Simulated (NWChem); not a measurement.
```json
[
 {"": "A", "SMILES": "[NH2][InH][CH]=C", "formula": "C2H6InN", "geometry optimised at": "PBE0/def2-SVP"},
 {"": "B", "SMILES": "C=[CH][GaH][NH2]", "formula": "C2H6GaN", "geometry optimised at": "PBE0/def2-SVP"},
 {"": "C", "SMILES": "[F][Ti]([OH])([F])[F]", "formula": "TiHOF3", "geometry optimised at": "PBE0/def2-SVP"},
 {"": "D", "SMILES": "C(=C)BN", "formula": "C2H6BN", "geometry optimised at": "PBE0/def2-SVP"}
]
```

**Question.** Rank by static isotropic polarisability, lowest first, as NWChem gives it at CAM-B3LYP/def2-SVPD; def2 core potentials past Kr. Flexible species stand in one conformer each, which need not be the lowest.

**Answer.** C (37.2 bohr³), D (49.2 bohr³), B (62.4 bohr³), A (71.1 bohr³)
